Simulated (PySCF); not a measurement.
# Core binding energy against partial charge

Compound: C₄H₄Se₂.
Cartesian coordinates in Å at the PBE0-D3(BJ)/def2-SVP level; atoms count from 1:
```
atom  x, y, z in Å
C1     2.272    0.287    0.173
C2     0.943    0.119    0.222
Se3    0.111   -1.565    0.548
C4    -1.631   -0.868    0.445
C5    -1.804    0.436    0.203
Se6   -0.302    1.540   -0.028
H7     2.713    1.269   -0.017
H8     2.957   -0.550    0.321
H9    -2.455   -1.570    0.589
H10   -2.786    0.910    0.128
```

Binding energies: delta-SCF UKS SCAN, pcX-2 on the ionised atom, pcseg-1 elsewhere, spin-free X2C in PySCF 2.14.0. Charges: PBE0/pcSseg-1 ground-state density, for the ionised atom.

| atom | environment | C 1s (eV) | Mulliken (e) | IAO (e) | Hirshfeld (e) | ESP (e) |
| --- | --- | --- | --- | --- | --- | --- |
| C1 | terminal =CH2 carbon | 289.58 | -0.081 | -0.371 | -0.149 | -0.661 |
| C4 | alkene CH carbon | 290.73 | -0.201 | -0.321 | -0.102 | -0.334 |
| C2 | fully substituted alkene carbon | 291.35 | -0.458 | -0.277 | -0.067 | +0.060 |

Task: How well does each charge scheme correlate with the binding energies over these sites?

Result: Hirshfeld: r = 1.00, slope 21.7 eV per e; IAO: r = 0.99, slope 18.9 eV per e; ESP: r = 0.98, slope 2.4 eV per e; Mulliken: r = -0.93, slope -4.3 eV per e. On 3 points no scheme stands out.

Task: The point-charge model writes a binding energy as kq + V + constant, with V the potential of the other atoms' charges at the site. What does it give with the Mulliken charges?

Result: V = Σ 14.40 eV Å × q/r over all other atoms: -0.21 eV at C1, +1.38 eV at C4, +2.85 eV at C2. Fitting binding energy − V to q gives k = 3.4 eV per e and leaves an rms residual of 0.02 eV, against 0.27 eV for the fit on q alone. The model has no term for differences in relaxation between sites.

The unrestricted hole states depart most from a pure doublet (⟨S²⟩ = 0.75; over 0.85 named) for C 1s of C2 (0.92), which makes this value less certain. Geometry: PBE0-D3(BJ)/def2-SVP; no solvent, vibrations or thermal averaging.

Of two timed runs behind this (inputs of 10 atoms), the shorter took 20 s of wall time and the longer 21 s, on one thread (processor not recorded). Among them: PBE0/pcSseg-1 NMR shielding, 20 s.
